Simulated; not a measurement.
Results of a calculation; reference values are marked as such.
The table gives one normalised radial function P(r) = r R(r) (large component) of Np80+ in [Ne] 3s2 3p1 (r in bohr). Level of theory: Dirac Kohn-Sham, LDA (Slater exchange, Perdew-Wang correlation), spin-unpolarised, spherical densities, finite nucleus; open shells are shared between the two j in proportion to 2j + 1; Fermi nuclear charge, rms radius 5.7436 fm (a radial shooting solver on a logarithmic mesh with Libxc functionals).

r,P
0.001417,3.6179
0.001745,4.0924
0.002165,4.6160
0.002688,5.1575
0.003336,5.6956
0.00414,6.1994
0.005097,6.6141
0.006326,6.9226
0.007851,7.0505
0.009744,6.9420
0.01209,6.5548
0.01489,5.9061
0.01848,4.9775
0.02293,3.8758
0.02846,2.7362
0.03505,1.7451
0.04349,0.9444
0.05398,0.4248
0.067,0.1519
0.08315,0.0409
0.1024,0.0083
0.1271,0.0010
0.1577,0.0001
0.1957,0.0000
0.2429,0.0000
0.2991,0.0000
0.3712,0.0000
0.4606,0.0000

Which n and l does it have? It may be an empty orbital.

Answer. n = 1, l = 0: the number of nodes gives n - l - 1 = 0, the rise at small r points to l (this Dirac orbital starts outside the nucleus as r^gamma with gamma = sqrt((l + 1)^2 - (Z/c)^2) = 0.73; the j = 1/2 orbital of l + 1 starts with the same power, but with a smaller coefficient, and then steepens), and the extent must fit the shell. The curve is that of 1s1/2. 1s1/2: eigenvalue -126592 eV, 0 radial nodes, <r> = 0.0134 bohr, 90 % of the charge inside 0.0249 bohr.

The run behind this took 0.04 s (wall time) on one thread (processor not recorded).
